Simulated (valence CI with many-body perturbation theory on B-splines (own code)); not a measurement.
The numbers below are computed, except where a source is named.
Ac⁴⁹⁺: input, log and results

Method: valence CI with perturbative core correlation (CI+MBPT): four valence electrons over a frozen Dirac-Fock core [Kr], a basis of 6 s, 6 p, 5 d, 5 f, 1 g functions for each j, with the one-electron correlation potential Σ1 (screened to all orders), the two-electron term Σ2, the three-electron term Σ3, Breit, model QED; selected single and double excitations, second order for the rest, scaled by the run's own slope (own B-spline code, finite nucleus).

Command, and the settings that its task file holds:

```sh
python run_cv.py task.json out
```

```
atom Ac  Z=89  mass_number=227  rms_radius_fm=5.6697
core [Kr]
valence 4d4
avg = 1
basis = S
breit = 1
cap = 10000
capref = 1200
cscale = 1
de = 0.0
dress = 0
eps = 2e-08
extrap = 1
h = 0.27
hh = 1
l2 = 3
lcore = 6
maxit = 60
n2 = 5
natural = 1
nlev = 20
nno = [3, 3, 3, 3, 1]
nroot = 26
nsp = [3, 3, 2, 2, 0]
pt2 = 1
qed = 1
rmax = 0.66
rpa = 1
s1 = 1
s2 = 1
s3 = 1
screen = 1
tol = 2e-05
whole = 1
```

It took 25 s on 1 thread of Arm Neoverse V1 (shared host).

Log. The first blocks belong to the next ion, which gives the ionisation energy. Fields: 2J, parity (1 odd), roots, reference size, generating configurations, candidates as configurations/state functions, variational space P, stored matrix elements, Davidson steps; e2 is the range of second-order energies in hartree. The first line gives the box (bohr), its intervals, the orbitals and the steps of their self-consistent field. Window is the range of levels sought, series limit the energy at which the first omitted orbital would enter, core excitation an estimate of the first excitation out of the core, left out the lowest levels not solved, and shifts from estimates the range by which levels moved from their first estimate, all in cm⁻¹.

```
rmax 0.7 intervals 51 orbitals 40 references ['4d4', '4d3 4f', '4d2 4f2', '4d 4f3', '4f4'] scf 3 t 0.7
2J=3 par=0 roots 2 ref 38 generators 4 cand 1144/2800 P 396/963 nnz 0 it 0
2J=3 par=0 roots 2 ref 38 generators 8 cand 1406/3345 P 574/1414 nnz 0 it 4
   second order: generators 10 cand 1546/3661 e2 -0.00001 -0.00000
reference levels 34, estimated 1, window 0 1/cm; series limit 51631, core excitation 1742340
2J=0 par=0 roots 1 ref 5 generators 3 cand 1647/3202 P 367/574 nnz 0 it 0
2J=0 par=0 roots 1 ref 5 generators 3 cand 1537/2999 P 520/904 nnz 0 it 0
   second order: generators 4 cand 2082/4054 e2 -0.00001 -0.00001
left out: unestimated 373192, estimated none, shifts from estimates 0 to 0
operators 2.6
```

The Davidson iterations converged. The settings are bad on purpose, so the numbers may not be properties of the ion.

No measured spectrum was set against this ion. As an estimate, large intervals hold to a few tenths of a per cent, small ones and those within an open d or f shell to about a per cent. Only levels of the ground parity were solved; by the run's estimate the other parity begins above the list, which can be wrong where configurations are misplaced.

```
Valence energy                            : -418.8107 hartree
Ionisation energy                         : 2736.7 eV (NIST: 2762 ± 4 eV (theoretical))
Reference configurations for the orbitals : 4d4, 4d3 4f, 4d2 4f2, 4d 4f3, 4f4
Radial orbitals                           : 40
Box radius                                : 0.66 bohr
Largest variational space                 : 904
Lowest levels                             : (4d3/2^4) J=0 0.0 cm⁻¹
```

Levels are named by their leading jj configuration (3d3/2^4 stands for four electrons in 3d with j = 3/2), which in mixed levels can hold well under half, so a name can repeat and another be missing.
